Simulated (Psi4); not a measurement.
Psi4 was given this input:
```
memory 2 GB

molecule {
0 2
C     1.32517045    0.17996425   -0.00948946
C     0.06095864    0.44136230   -0.01602886
H     2.25652235    0.69360547   -0.03009773
H    -0.31124892    1.47566041   -0.05242127
C    -1.04589578   -0.57280156    0.02299841
H    -0.64250733   -1.58055333    0.05836424
H    -1.67008190   -0.40821458    0.90058097
H    -1.67408412   -0.47164793   -0.86130678
}

set {
  basis 6-31g**
  reference uks
  scf_type pk
  puream true
  d_convergence 1e-8
  dft_radial_points 99
  dft_spherical_points 590
}

energy('b3lyp5')
print_variables()
```

Q: What does this run give for the <S^2>, nuclear repulsion energy, dipole moment, total energy?

A: 
The <S^2> comes out as 0.760 and the nuclear repulsion energy comes out as 64.7735 Eh. The dipole moment is 0.65 D and the total energy is -3187.5546 eV.

These values belong to the state on which the SCF converged, which isn't shown to be the lowest.

Q: Roughly what does it cost on one core?

A: around 23 core-seconds (rough).
